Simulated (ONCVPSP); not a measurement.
**manganese: ONCV pseudisation with Wu-Cohen, fully relativistic reference atom.**

manganese, optimised norm-conserving Vanderbilt (ONCV), made with ONCVPSP 4.0.1 (Wu-Cohen, fully relativistic). Core [Ne], reference 3s2 3p6 3d5 4s1 (charge +1). Waves: 3s+4s: rc 0.40 bohr, ncon 4, nbas 7, qcut 28.1 1/bohr, 2 projectors; 3p: rc 1.35 bohr, ncon 4, nbas 9, qcut 9.5 1/bohr, 1 projector; 3d: rc 0.90 bohr, ncon 3, nbas 6, qcut 9.4 1/bohr, 1 projector; f scattering state at 0.03 Ha: rc 1.00 bohr, ncon 4, nbas 9, qcut 9.7 1/bohr, 2 projectors, debl 2.6 Ha. Local part: polynomial inside 0.35 bohr (lpopt 5, dvloc0 3 Ha). Core correction: none.

Open shells are filled in proportion to 2j + 1.

All-electron outer shells of the reference configuration (Wu-Cohen, scalar-relativistic, ld1.x):

```
shell  level (eV)  outermost node (bohr)  outermost maximum (bohr)
   2p     -638.35                      –                      0.19
   3s      -93.92                   0.34                      0.74
   3p      -62.77                   0.31                      0.75
   3d      -14.96                      –                      0.76
   4s      -11.88                   1.05                      2.38
```

Q: Does this generation succeed?

A: No. ONCVPSP 4.0.1 stopped with "ERROR pspot: first pseudo wave function has node, program will stop": the optimised pseudo-wave of the first projector has a node, so the radial equation cannot be inverted for a potential. It happened in the s channel.

The ONCVPSP run behind this lasted 0.39 s of wall time on one thread (processor not recorded).
